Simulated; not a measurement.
Al(F)2(Me)(SH2) (CH5AlF2S), SMILES S.[CH3][Al]([F])[F] (of its parts, which are bonded in the computed structure), neutral, multiplicity 1.

Geometry optimised at B3LYP-D3(BJ)/def2-SVP. The structure was generated by enumeration; whether it is a known compound was not checked.

Two levels are set side by side: PBE/def2-SVPD and PBE0/def2-SVPD. Energy differences of separate SCF runs at the same geometry; the states with an electron removed or added have multiplicity 2 and 2. Differences are taken from unrounded values.

```
quantity                            PBE0    PBE  PBE minus PBE0
---------------------------------  -----  -----  --------------
vertical ionisation energy (eV)    10.56  10.14           -0.42
vertical singlet–triplet gap (eV)   6.36   6.01           -0.35
```
